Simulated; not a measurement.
Consider the substitution at a C–C bond: `CCCCCl` + `[OH][GeH]([F])[F]` → `CC[O][GeH]([F])[F]` + `CCCl`.

Program: an electronic-structure code. Geometries: PBE0-D4/def2-TZVP. ΔE: electronic, gas phase. CCSD(T)/CBS adds triple-zeta CCSD(T) − MP2 to the extrapolated MP2 energy (def2 sets, frozen cores). Functionals use def2-TZVPP. For Ge outer-core shells are correlated without core-valence functions, which leaves a few kJ/mol of doubt a bond. Scalar relativity is left out up to krypton. One conformer a species, not always the lowest.

| level | ΔE (eV) |
| --- | --- |
| PBE0 | 0.49 |
| HF/CBS(def2) | 0.37 |

(1) What does CCSD(T)/CBS give? (Best estimate.)

(2) What do rigid-rotor, harmonic-oscillator terms from PBE0-D4/def2-TZVP frequencies (298.15 K, 1 bar) make of the CCSD(T)/CBS value? (Estimate.)

Largest T1 diagnostic among the species: 0.012.

## Answers

(1) The program gave: +0.53 eV. The listed levels differ from it by -0.04, -0.16 eV.

(2) The calculation gave: ΔZPE = -0.01 eV, ΔH = +0.53 eV, ΔS = 15 J/(mol·K), ΔG = +0.48 eV. Modes under 50 cm⁻¹ make the entropy rough.

Leaving LDA and LC-ωPBE aside and taking each functional with its dispersion term where it has one, the values, not all of them listed here, spread over 0.12 eV, from BLYP-D4 to PBE-QIDH. LDA lies +0.07 eV from PBE without D4. In def2-TZVPP, CCSD(T) changes the Hartree–Fock value by +0.13 eV (the triples alone add +0.01 eV) and MP2 changes it by +0.20 eV. At CCSD(T), def2-SVP lies −0.06 eV from the extrapolated value and def2-TZVPP −0.02 eV.

CCSD(T)/CBS has its own doubt, a few kJ/mol and more with outer-core shells, so smaller differences from it don't rank the levels.

Wall-clock times of runs on species here (6 to 14 atoms): BLYP-D4/def2-TZVPP single point (4 runs), 1.3 to 17 s each on 2 to 4 threads, plus one NVIDIA H100 GPU for one of the runs; PBE0-D4/def2-TZVP vibrational analysis (4 runs), 66 s to 2.6 min each on 2 to 4 threads, plus one NVIDIA H100 GPU for one of the runs. They ran on various AMD EPYC, Arm Neoverse and Intel Xeon processors (where recorded). Some hosts and some GPUs were shared, so the times are rough. The program was a development build.
